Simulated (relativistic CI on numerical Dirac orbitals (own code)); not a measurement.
## Electric-dipole transitions in Og⁵¹⁺

Calculated at this level of theory: Dirac-Coulomb-Breit CI, orbitals from a KLI potential per configuration, a model potential for QED, unscaled Slater integrals (own radial code, finite nucleus).

Configuration list (outside the closed core [Kr] 4d10): 4f¹⁴5s²5p⁵, 4f¹⁴5s²5p⁴5d, 4f¹⁴5s5p⁶, 4f¹⁴5s²5p⁴5f, 4f¹⁴5s5p⁵5d, 4f¹⁴5s²5p⁴5g, 4f¹⁴5s5p⁵5f, 4f¹⁴5s²5p³5d5f, 4f¹⁴5s²5p⁴6s, 4f¹⁴5s5p⁵5g, 4f¹³5s²5p⁶, 4f¹⁴5s5p⁴5d². Double excitations out of closed p, d and f shells are left out; levels of such configurations are missing from the list, as are those of other unlisted configurations, and high levels can miss mixing partners.

```csv
λ vac (Å),Lower,Upper,A (s⁻¹),E lower (Ry),E upper (Ry)
20.153,4f¹⁴5s²5p⁵ ²P°3/2 [1],4f¹⁴5s²5p⁴6s ²P3/2 [35],1.52e+13,0.0000,45.2180
21.331,4f¹⁴5s²5p⁵ ²P°3/2 [1],4f¹⁴5s²5p⁴5d ²P3/2 [33],1.31e+13,0.0000,42.7204
21.353,4f¹⁴5s²5p⁵ ²P°3/2 [1],4f¹⁴5s²5p⁴5d ²D5/2 [32],1.50e+13,0.0000,42.6757
21.354,4f¹⁴5s²5p⁵ ²P°3/2 [1],4f¹⁴5s²5p⁴5d ²P1/2 [31],2.00e+13,0.0000,42.6748
23.431,4f¹⁴5s²5p⁴5d ⁴F9/2 [8],4f¹⁴5s5p⁵5d ²F°7/2 [135],8.00e+12,17.8582,56.7497
23.507,4f¹⁴5s²5p⁴5d ²F7/2 [5],4f¹⁴5s5p⁵5d ²F°5/2 [81],9.82e+12,13.7512,52.5176
23.816,4f¹⁴5s²5p⁴5d ²D5/2 [10],4f¹⁴5s5p⁵5d ²D°5/2 [138],8.70e+12,18.8172,57.0799
24.061,4f¹⁴5s²5p⁴5d ⁴D5/2 [3],4f¹⁴5s5p⁵5d ⁴D°5/2 [74],4.83e+12,13.6513,51.5239
24.090,4f¹⁴5s²5p⁴5d ²F7/2 [5],4f¹⁴5s5p⁵5d ²F°7/2 [75],5.71e+12,13.7512,51.5781
24.317,4f¹⁴5s²5p⁴5d ⁴F9/2 [8],4f¹⁴5s5p⁵5d ⁴F°9/2 [112],5.30e+12,17.8582,55.3320
41.153,4f¹⁴5s²5p⁴5d ²F7/2 [5],4f¹⁴5s²5p⁴5f ²G°9/2 [18],2.18e+12,13.7512,35.8946
41.154,4f¹⁴5s²5p⁴5d ⁴D5/2 [3],4f¹⁴5s²5p⁴5f ⁴F°7/2 [16],1.56e+12,13.6513,35.7944
45.146,4f¹⁴5s²5p⁴5f ²G°9/2 [18],4f¹⁴5s²5p³5d5f ²H11/2 [126],3.54e+12,35.8946,56.0794
45.507,4f¹⁴5s²5p⁴5f ²F°7/2 [23],4f¹⁴5s²5p³5d5f ²G9/2 [142],2.58e+12,37.5540,57.5789
45.874,4f¹⁴5s²5p⁴5f ⁴F°7/2 [16],4f¹⁴5s²5p³5d5f ⁴G9/2 [119],2.73e+12,35.7944,55.6590
46.300,4f¹⁴5s²5p⁴5f ⁴G°11/2 [21],4f¹⁴5s²5p³5d5f ⁴H13/2 [132],2.81e+12,36.9546,56.6364
46.495,4f¹⁴5s²5p⁵ ²P°3/2 [1],4f¹⁴5s²5p⁴5d ²D5/2 [12],3.02e+12,0.0000,19.5994
47.253,4f¹⁴5s²5p⁵ ²P°3/2 [1],4f¹⁴5s²5p⁴5d ²P3/2 [11],2.10e+12,0.0000,19.2847
47.712,4f¹⁴5s²5p⁴5d ²F7/2 [7],4f¹⁴5s²5p⁴5f ²G°9/2 [20],1.35e+12,17.7840,36.8834
47.719,4f¹⁴5s²5p⁴5d ⁴F9/2 [8],4f¹⁴5s²5p⁴5f ⁴G°11/2 [21],1.58e+12,17.8582,36.9546
```

Terms are leading LS components. Brackets give the number of a level in order of energy, since labels repeat. The list gives strong lines, with weight on those to low levels, without lines whose two gauges differ by over a factor of 2.5, among the lowest 200 of 746 levels, so that lines to higher ones, which can be the strongest, are missing. Levels whose partners in the same complex of configurations lie outside the list can be far off, and so can their lines. Rates are taken at the computed energies, electric ones in the length gauge.

At this charge energies of transitions that change n are usually good to better than 1 %, and those within a shell (Δn = 0) to a few per cent.

Task: From the table, what is the radiative lifetime of 4f¹⁴5s²5p⁴6s ²P3/2?

Result: The listed rates from this level add up to about 1.52e+13 s⁻¹, 100 % of its decay; with all channels τ = 6.57e-14 s.

LS names give the leading component of a level, which can be under half, so a name can repeat, a term be missing and a line seem to break the LS rules.

Run time: the calculation behind this took 0.76 s of wall time on one thread of Intel Xeon 6975P-C (Granite Rapids). The host was shared with other jobs, which can slow a run.
